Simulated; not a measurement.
`C#C[SiH2]S` → `C#C` + `[SiH]S` at 400 K and 1 bar (silylene formation by 1,1-elimination).

Computed with an electronic-structure code on PBE0-D4/def2-TZVP structures; ΔE is electronic, products minus reactants. CCSD(T)/CBS is the MP2 limit (def2-TZVPP, def2-QZVPP) plus CCSD(T) − MP2 in def2-TZVPP, frozen cores. This one scheme is used for every species. Each species was taken in one conformer, which may not be the lowest.

```tsv
species	CCSD(T)/CBS energy (Eh)	H − E (kJ/mol)	S (J/(mol·K))
`C#C[SiH2]S`	-765.33192	149.2	355.0
`C#C`	-77.22717	85.5	213.8
`[SiH]S`	-688.02937	61.1	271.5
```

H − E and S are ideal-gas, rigid-rotor, harmonic terms from PBE0-D4/def2-TZVP, for one conformer and one mirror image of each species. 1 Eh = 2625.50 kJ/mol, R = 8.31446 J/(mol·K).

**Question.** By hand: ΔE, ΔH, ΔS and ΔG.

**Answer.** ΔE = (-77.22717) + (-688.02937) − (-765.33192) = 0.07538 Eh = 197.9 kJ/mol. Δ(H − E) = 85.5 + 61.1 − 149.2 = -2.6, so ΔH = 195.3 kJ/mol. ΔS = 213.8 + 271.5 − 355.0 = 130.3 J/(mol·K). ΔG = 195.3 − 400 × (130.3)/1000 = 143.2 kJ/mol.

**Question.** By hand: the equilibrium constant, and the temperature at which ΔG would vanish if ΔH and ΔS stayed fixed.

**Answer.** log₁₀ K = −ΔG/(RT ln 10) = -18.7. ΔG = 0 at ΔH/ΔS = 1499 K.

The number of gas molecules changes by +1, which sets the sign of ΔS. A doubt of 5 kJ/mol in ΔE shifts log₁₀ K by 0.7 here. Other conformers and mirror images would add mixing entropy, several J/(mol·K) or more a flexible species. These are equilibria of isolated gas molecules and say nothing of rates. Largest T1 diagnostic: 0.016 (customary marks: 0.02 for closed shells, 0.045 for open ones).

Wall times of runs on species here (4 to 8 atoms): PBE0-D4/def2-TZVPP single point (3 runs), 0.4 to 3.2 s each; CCSD(T)/def2-TZVPP single point (3 runs), 1.1 to 66 s each; PBE0-D4/def2-TZVP relaxation (3 runs), 2.4 to 22 s each; CCSD(T)/def2-QZVPP single point (2 runs), 10 to 27 s each; MP2/def2-QZVPP single point, 24 s; PBE0-D4/def2-TZVP vibrational analysis (3 runs), 6 s to 2 min each. They ran on 2 threads of Arm Neoverse V1 (where recorded). Some hosts were shared with other jobs. The program was a development build.
